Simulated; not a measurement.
Reactions of C$_{3}$H$_{8}$OSi, SMILES `CC[SiH]1CO1`.

Computed with an electronic-structure code on PBE0-D4/def2-TZVP structures; ΔE is electronic, products minus reactants. CBS: MP2 limit from def2 TZ/QZ plus the TZ coupled-cluster correction, frozen cores. This one scheme is used for every species. Functionals use def2-TZVPP. B3LYP here is the variant with VWN-RPA as its local correlation; programs differ in this. Triplets are unrestricted, without spin–orbit coupling. def2 core potentials past Kr. For As, Sn outer-core shells are correlated without core-valence functions, which leaves a few kJ/mol of doubt a bond. Scalar relativity is left out up to krypton. One conformer a species, not always the lowest.

| reaction | CCSD(T)/CBS(def2) (kJ/mol) |
| --- | --- |
| `CC[SiH]1CO1` → `C[SiH]1CO1` + `[CH2]` (triplet) | ? |
| `CC[SiH]1CO1` → `C1CO[SiH2]C1` | ? |
| `CC[SiH]1CO1` → `CC(C)[Si]O` | ? |
| `CC[SiH]1CO1` → `C1C[SiH2]CO1` | 27 |
| `CC[SiH]1CO1` + H₂ → `C[SiH]1CO1` + CH₄ | -80 |
| `CC[SiH]1CO1` + `[AsH3]` → `[AsH2][SiH]1CO1` + `CC` | -34 |
| `CC[SiH]1CO1` + `C[O][Al]([OH])[OH]` → `C[O][Al]([OH])[O]C` + `C[SiH]1CO1` | 58 |
| `CC[SiH]1CO1` + `[SiH3]S` → `[SiH3]S[SiH]1CO1` + `CC` | -74 |
| `CC[SiH]1CO1` + H₂O → `OC[SiH]1CO1` + CH₄ | 67 |
| `CC[SiH]1CO1` + `[SnH4]` → `[SnH3][SiH]1CO1` + `CC` | -31 |

Problem. Fill in the missing values. (Best estimate.)

Solution. The program gave: `CC[SiH]1CO1` → `C[SiH]1CO1` + `[CH2]` (triplet): +423.5 kJ/mol; `CC[SiH]1CO1` → `C1CO[SiH2]C1`: -120.0 kJ/mol; `CC[SiH]1CO1` → `CC(C)[Si]O`: -48.7 kJ/mol.

Largest T1 diagnostic: 0.015, for `[SnH3][SiH]1CO1`.

Wall times of runs on species here (2 to 13 atoms): PBE0-D4/def2-TZVPP single point (19 runs), 0.05 to 3.7 s each; PBE0-D4/def2-TZVP relaxation (19 runs), 0.15 to 93 s each; CCSD(T)/def2-TZVPP single point (19 runs), 0.1 s to 6.8 min each; PBE0-D4/def2-TZVP vibrational analysis (17 runs), 0.15 s to 3.8 min each. They ran on 2 to 4 threads of various AMD EPYC, Arm Neoverse and Intel Xeon processors (where recorded). Some hosts were shared, so the times are rough. The program was a development build.
